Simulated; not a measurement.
The numbers below are computed, except where a source is named.
Th, 90 electrons, occupied as [Rn] 6d(up 2, down 0) 7s2 (the NIST ground configuration). Code: a radial shooting solver on a logarithmic mesh with Libxc functionals. Model: scalar-relativistic Kohn-Sham, r2SCAN, spin-polarised, spherical densities, finite nucleus; meta-GGA in the generalised Kohn-Sham scheme; Fermi nuclear charge, rms radius 5.7848 fm.

Normalised radial functions P(r) = r R(r), r in bohr:

r          6d down
0.0009044   0.0000
0.001246    0.0000
0.001729    0.0000
0.002381    0.0001
0.003279    0.0001
0.004516    0.0003
0.006219    0.0008
0.008564    0.0018
0.01189     0.0041
0.01637     0.0088
0.02255     0.0184
0.03105     0.0360
0.04276     0.0641
0.05888     0.0998
0.08109     0.1259
0.1126      0.1067
0.155       0.0124
0.2135     -0.1232
0.294      -0.1772
0.4049     -0.0433
0.5575      0.1937
0.774       0.2788
1.066       0.0587
1.468      -0.3143
2.021      -0.5649
2.784      -0.5790
3.834      -0.4471
5.322      -0.2738
7.329      -0.1208
10.09      -0.0330
13.9       -0.0052

6d down (empty): eigenvalue -2.212 eV, 3 radial nodes at r = 0.160, 0.430, 1.12 bohr, <r> = 3.27 bohr, 90 % of the charge inside 5.22 bohr.

Run time: the calculation behind this took 0.3 s of wall time on one thread (processor not recorded).
